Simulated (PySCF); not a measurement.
Gas-phase reaction: C2F5 + C4H8 (1-butene) = 5 CHF + CH3

Computed with PySCF and rigid-rotor harmonic-oscillator thermochemistry at 1 bar. † marks an energy on the PBE0/def2-TZVP geometry and frequencies; other levels use their own. MP2 freezes the core. 6-31G* has spherical d functions here. Open shells (unrestricted): C2F5 (multiplicity 2), CH3 (multiplicity 2); the rest are closed-shell singlets. B3LYP is the form with VWN-RPA correlation. C2F5, CHF: computed as isolated molecules; such fragments, hydroxides, amides, oligomers or adducts are transient or little studied in the gas. MP2 isn't extrapolated to the basis-set limit.

```csv
level,"ΔH°(298 K), kJ"
B3LYP/6-31G*,1819
B3LYP/def2-TZVP†,___
HF/def2-TZVP†,___
M06-2X/def2-TZVP†,1815
MP2/def2-SVP†,1925
PBE0/def2-QZVP†,___
PBE0/def2-TZVP,___
r2SCAN/def2-TZVP†,1887
```

Question: Some entries are withheld; supply them.

Answer: 
- B3LYP/def2-TZVP†, ΔH°(298 K), kJ: 1740
- HF/def2-TZVP†, ΔH°(298 K), kJ: 1573
- PBE0/def2-QZVP†, ΔH°(298 K), kJ: 1875
- PBE0/def2-TZVP, ΔH°(298 K), kJ: 1878
